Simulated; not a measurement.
Results of a calculation; reference values are marked as such.
Problem. These are the eigenvalues of the occupied orbitals of an atom or ion with whole-number occupations (hartree). Level of theory: scalar-relativistic Kohn-Sham, r2SCAN, spin-polarised, spherical densities, finite nucleus; meta-GGA in the generalised Kohn-Sham scheme; Fermi nuclear charge, rms radius of each element as measured or else 0.836 A^(1/3) + 0.57 fm (a radial shooting solver on a logarithmic mesh with Libxc functionals).

orbital  eigenvalue
1s down   -6096.653
1s up     -6096.652
2s up     -1210.838
2s down   -1210.834
2p up     -943.8709
2p down   -943.8671
3s up     -320.6241
3s down   -320.6241
3p up     -248.5657
3p down   -248.5656
3d up     -199.3982
3d down   -199.3961
4s up     -89.54000
4s down   -89.53770
4p up     -66.10947
4p down   -66.10796
4d up     -47.28374
4d down   -47.28147
4f up     -29.03347
4f down   -29.03116
5s up     -22.52639
5s down   -22.51853
5p up     -14.92693
5p down   -14.92108
5d up      -8.26380
5d down    -8.25962
6s up      -4.42404
6s down    -4.39555
6p up      -2.56795
6p down    -2.49601
5f up      -2.14321
5f down    -2.12793
6d up      -1.10734

Which element is it, and in what charge state? The configuration may be excited. Open shells, if any, are filled with parallel spins first.

Solution. Z = 106, seaborgium, charge +3: Sg3+ in [Rn] 5f14 6d3. The list shows which subshells hold electrons but not how many an open one holds; the 1s level, -6096.7 hartree, gives Z - s = 110.4 by -(Z - s)^2/2, which with screening and relativity narrows Z to a few neighbours, and the depths of the outer levels then fix element, charge and occupations together.

Timing: the calculation behind this took 0.36 s on one thread (processor not recorded).
